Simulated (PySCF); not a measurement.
## Nuclear quadrupole coupling in W(C2H4)(CO)5

W(C2H4)(CO)5, C7H4O5W (singlet state).
Geometry (PBE0-D3(BJ)/def2-SVP, Å), atoms numbered from 1 in this order:
```
atom  x, y, z in Å
W1     0.0007    0.0012   -0.5257
C2     0.0009   -0.6952    1.7969
C3    -0.0143    0.6901    1.7988
H4    -0.9202   -1.2594    1.9665
H5     0.9330   -1.2382    1.9726
H6     0.9064    1.2521    1.9758
H7    -0.9461    1.2351    1.9707
C8    -0.0094    0.0038   -2.5450
O9    -0.0199    0.0036   -3.6919
C10    2.0613    0.0079   -0.4848
O11    3.2059    0.0107   -0.4628
C12   -2.0604   -0.0077   -0.4839
O13   -3.2050   -0.0123   -0.4611
C14   -0.0012    2.0644   -0.6433
O15    0.0012    3.2044   -0.7312
C16    0.0144   -2.0608   -0.6499
O17    0.0242   -3.2004   -0.7415
```

Field gradients from the PBE0/pcSseg-1 (def2-TZVP on W) density (PySCF, non-relativistic but for the core potentials past Kr), principal values in atomic units, ordered |Vxx| ≤ |Vyy| ≤ |Vzz|:

```json
{"atom": "O9", "Vxx": "-0.1033", "Vyy": "-0.1736", "Vzz": "0.2769"}
{"atom": "O11", "Vxx": "0.1098", "Vyy": "0.1456", "Vzz": "-0.2554"}
{"atom": "O13", "Vxx": "0.1134", "Vyy": "0.1428", "Vzz": "-0.2562"}
{"atom": "O15", "Vxx": "0.1162", "Vyy": "0.1359", "Vzz": "-0.2521"}
{"atom": "O17", "Vxx": "0.1157", "Vyy": "0.1357", "Vzz": "-0.2515"}
```

Q: Find the asymmetry η = (Vxx − Vyy)/Vzz and the couplings χ = eQV/h (234.96 MHz × Q in barn × V in au), with Q(17O) = −0.0256 b.

A: 
```json
{"atom": "O9", "environment": "oxygen bonded to C", "nucleus": "17O", "η": "0.25", "χzz (MHz)": "-1.666", "χxx (MHz)": "0.622", "χyy (MHz)": "1.044"}
{"atom": "O11", "environment": "oxygen bonded to C", "nucleus": "17O", "η": "0.14", "χzz (MHz)": "1.536", "χxx (MHz)": "-0.661", "χyy (MHz)": "-0.876"}
{"atom": "O13", "environment": "oxygen bonded to C", "nucleus": "17O", "η": "0.11", "χzz (MHz)": "1.541", "χxx (MHz)": "-0.682", "χyy (MHz)": "-0.859"}
{"atom": "O15", "environment": "oxygen bonded to C", "nucleus": "17O", "η": "0.08", "χzz (MHz)": "1.516", "χxx (MHz)": "-0.699", "χyy (MHz)": "-0.818"}
{"atom": "O17", "environment": "oxygen bonded to C", "nucleus": "17O", "η": "0.08", "χzz (MHz)": "1.513", "χxx (MHz)": "-0.696", "χyy (MHz)": "-0.816"}
```

Q: What is Vzz at O17 in SI units (1 au = 9.71736 × 10²¹ V/m²)?

A: -0.2515 au = -2.444 × 10²¹ V/m².

Q: And the gradient at the other heavy atoms, for which no coupling is worked out here?

A: 
```
atom                    environment  Vzz (au)     η
  C2  carbon bonded to C, W and 2 H     0.345  0.07
  C3  carbon bonded to C, W and 2 H     0.345  0.07
  C8       carbon bonded to O and W    -0.733  0.13
 C10       carbon bonded to O and W    -0.767  0.04
 C12       carbon bonded to O and W    -0.767  0.04
 C14       carbon bonded to O and W    -0.769  0.02
 C16       carbon bonded to O and W    -0.769  0.02
```

Q: What couplings would deuterons (Q(2H) = 0.00286 b) have in place of the hydrogens, at this geometry?

A: 
| atom | bonded to | bond length (Å) | Vzz (au) | η | χzz (kHz) |
| --- | --- | --- | --- | --- | --- |
| H4 | C2 | 1.093 | 0.3038 | 0.06 | 204 |
| H5 | C2 | 1.093 | 0.3045 | 0.06 | 205 |
| H6 | C3 | 1.093 | 0.3043 | 0.06 | 205 |
| H7 | C3 | 1.093 | 0.3043 | 0.06 | 204 |

Isolated species at its PBE0-D3(BJ)/def2-SVP geometry, gas phase. Atoms past krypton carry effective core potentials; spin–orbit coupling is left out. With a basis this small, the couplings can be 20 % off.

The PBE0/pcSseg-1 W:def2-TZVP NMR shielding run behind this (17 atoms in its input) needed 1.9 min of wall time on one thread of Arm Neoverse V1, with a peak memory of 1.4 GiB. The host was shared with other jobs.
